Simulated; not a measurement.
Values are calculated unless marked as measured or tabulated.
Ba II, 55 electrons, occupied as [Kr] 4d10 5s2 5p5 6s1 7s1 (not the ground configuration).

Level of theory: non-relativistic Kohn-Sham, PBE, spin-unpolarised, spherical densities, point nucleus; relativity is left out, which matters for an element this heavy (a radial shooting solver on a logarithmic mesh with Libxc functionals).

Energy parts (eV):
part                      energy
total                 -214552.21
kinetic                214480.08
electron-nucleus      -507398.87
Hartree                 83558.43
exchange-correlation    -5191.84

Orbitals (lengths in bohr, moments of r in powers of bohr; r(90%) holds 90 % of the orbital's charge):
orbital  occ.  eigenvalue (eV)  r(90%)      <r^2>   <1/r>
1s          2        -35580.90  0.0482  0.0009841   55.47
2s          2        -5483.660   0.179    0.01590   12.78
2p          6        -5175.012   0.160    0.01190   12.79
3s          2        -1167.891   0.448     0.1070   4.710
3p          6        -1035.889   0.443     0.1016   4.640
3d         10        -790.2328   0.417    0.08404   4.517
4s          2        -239.2254    1.01     0.5579   1.970
4p          6        -191.0231    1.06     0.6018   1.875
4d         10        -107.2038    1.20     0.7323   1.661
5s          2         -43.9092    2.40      3.144  0.7811
5p          5         -30.9942    2.71      3.946  0.6938
6s          1         -10.3347    5.70      17.83  0.3195
7s          1          -4.1244    11.3      74.41  0.1544

The highest occupied level is 7s at -4.124 eV. Virial ratio -V/T = 2.00034. The density falls to 0.001 e/bohr^3 at r = 4.61 bohr.

The calculation behind this took 0.11 s of wall time on one thread (processor not recorded).
